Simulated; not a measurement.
Geometry optimisation, DFT r2SCAN-D3(BJ), scalar-relativistic, plane waves, PAW.

The input (input.yaml):

```yaml
crystal:
  lattice:
    - [7.53, 0.0, 0.0]
    - [-3.765, 6.521171, 0.0]
    - [0.0, 0.0, 11.0]
  atoms:
    - { symbol: B, position: [0.0, 0.0, 0.0909091] }
    - { symbol: "N", position: [0.2222222, 0.1111111, 0.0909091] }
    - { symbol: B, position: [0.0, 0.3333333, 0.0909091] }
    - { symbol: "N", position: [0.2222222, 0.4444444, 0.0909091] }
    - { symbol: B, position: [0.0, 0.6666667, 0.0909091] }
    - { symbol: "N", position: [0.2222222, 0.7777778, 0.0909091] }
    - { symbol: B, position: [0.3333333, 0.0, 0.0909091] }
    - { symbol: "N", position: [0.5555556, 0.1111111, 0.0909091] }
    - { symbol: B, position: [0.3333333, 0.3333333, 0.0909091] }
    - { symbol: "N", position: [0.5555556, 0.4444444, 0.0909091] }
    - { symbol: B, position: [0.3333333, 0.6666667, 0.0909091] }
    - { symbol: "N", position: [0.5555556, 0.7777778, 0.0909091] }
    - { symbol: B, position: [0.6666667, 0.0, 0.0909091] }
    - { symbol: "N", position: [0.8888889, 0.1111111, 0.0909091] }
    - { symbol: B, position: [0.6666667, 0.3333333, 0.0909091] }
    - { symbol: "N", position: [0.8888889, 0.4444444, 0.0909091] }
    - { symbol: B, position: [0.6666667, 0.6666667, 0.0909091] }
    - { symbol: "N", position: [0.8888889, 0.7777778, 0.0909091] }
    - { symbol: H, position: [0.6049633, 0.5735221, 0.2290909] }
    - { symbol: H, position: [0.5101292, 0.4629792, 0.2290909] }
basis:
  ecutwfc: 500.0
kpoints:
  mp_grid: { grid: [2, 2, 1] }
hamiltonian:
  xc: r2scan
  dispersion: d3bj
scf:
  occupations: { method: gaussian, width: 0.05 }
  lower_state_search: "off"
relax:
  f_tol: 0.03
  max_steps: 60
  adjacent_minimum: "off"
```

Launched with:

```bash
$ dft run input.yaml --threads 2 --pin off --max-ram 5120MiB --backend cpu --events-out ev --progress --plain --runs-dir out
```

**Question.** Where does it end, and by what steps?

**Answer.** The calculation hadn't finished when its time ran out. The force dipped under the threshold on the way, but the program's further checks kept it going. Limits of this set-up: slab without dipole correction. After 23 steps the energy has fallen by 3.002 eV; H19 moved furthest, 1.84 Å.

```json
{"step": "0", "energy less start (eV)": "0.0000", "largest force component (eV/Å)": "5.308", "accepted": "yes"}
{"step": "1", "energy less start (eV)": "-1.6293", "largest force component (eV/Å)": "2.135", "accepted": "yes"}
{"step": "2", "energy less start (eV)": "-2.3658", "largest force component (eV/Å)": "0.987", "accepted": "yes"}
{"step": "3", "energy less start (eV)": "-2.6582", "largest force component (eV/Å)": "0.575", "accepted": "yes"}
{"step": "4", "energy less start (eV)": "-2.8342", "largest force component (eV/Å)": "0.321", "accepted": "yes"}
{"step": "5", "energy less start (eV)": "-2.9256", "largest force component (eV/Å)": "0.273", "accepted": "yes"}
{"step": "6", "energy less start (eV)": "-2.9721", "largest force component (eV/Å)": "0.089", "accepted": "yes"}
{"step": "7", "energy less start (eV)": "-2.9925", "largest force component (eV/Å)": "0.071", "accepted": "yes"}
{"step": "8", "energy less start (eV)": "-2.9979", "largest force component (eV/Å)": "0.045", "accepted": "yes"}
{"step": "9", "energy less start (eV)": "-2.9976", "largest force component (eV/Å)": "0.331", "accepted": "no"}
{"step": "10", "energy less start (eV)": "-2.9990", "largest force component (eV/Å)": "0.028", "accepted": "yes"}
{"step": "11", "energy less start (eV)": "-2.9996", "largest force component (eV/Å)": "0.154", "accepted": "yes"}
{"step": "12", "energy less start (eV)": "-3.0001", "largest force component (eV/Å)": "0.078", "accepted": "yes"}
{"step": "13", "energy less start (eV)": "-3.0005", "largest force component (eV/Å)": "0.022", "accepted": "yes"}
{"step": "14", "energy less start (eV)": "-3.0005", "largest force component (eV/Å)": "0.022", "accepted": "yes"}
{"step": "15", "energy less start (eV)": "-3.0007", "largest force component (eV/Å)": "0.053", "accepted": "yes"}
{"step": "16", "energy less start (eV)": "-3.0008", "largest force component (eV/Å)": "0.060", "accepted": "yes"}
{"step": "17", "energy less start (eV)": "-3.0010", "largest force component (eV/Å)": "0.044", "accepted": "yes"}
{"step": "18", "energy less start (eV)": "-3.0011", "largest force component (eV/Å)": "0.059", "accepted": "yes"}
{"step": "19", "energy less start (eV)": "-3.0012", "largest force component (eV/Å)": "0.067", "accepted": "yes"}
{"step": "20", "energy less start (eV)": "-3.0014", "largest force component (eV/Å)": "0.045", "accepted": "yes"}
{"step": "21", "energy less start (eV)": "-3.0015", "largest force component (eV/Å)": "0.005", "accepted": "yes"}
{"step": "22", "energy less start (eV)": "-3.0015", "largest force component (eV/Å)": "0.005", "accepted": "yes"}
{"step": "23", "energy less start (eV)": "-3.0016", "largest force component (eV/Å)": "0.014", "accepted": "yes"}
```

```xyz
20
Lattice="7.5300 0.0000 0.0000 -3.7650 6.5212 0.0000 0.0000 0.0000 11.0000" Properties=species:S:1:pos:R:3
B 0.056 -0.037 0.844
N 1.311 0.687 0.845
B -1.199 2.137 0.845
N 0.056 2.861 0.843
B -2.454 4.310 0.845
N -1.199 5.035 0.845
B 2.566 -0.037 0.845
N 3.821 0.688 0.844
B 1.311 2.137 0.842
N 2.566 2.861 0.842
B 0.056 4.310 0.843
N 1.311 5.035 0.838
B 5.076 -0.037 0.842
N 6.331 0.688 0.844
B 3.821 2.137 0.844
N 5.076 2.861 0.845
B 2.566 4.311 0.841
N 3.821 5.035 0.844
H 1.589 3.965 4.156
H 1.896 3.461 3.705
```

Run time: 8.6 min on 2 threads of Intel(R) Xeon(R) Platinum 8488C (Sapphire Rapids), on a shared host, peak memory 2 GiB.
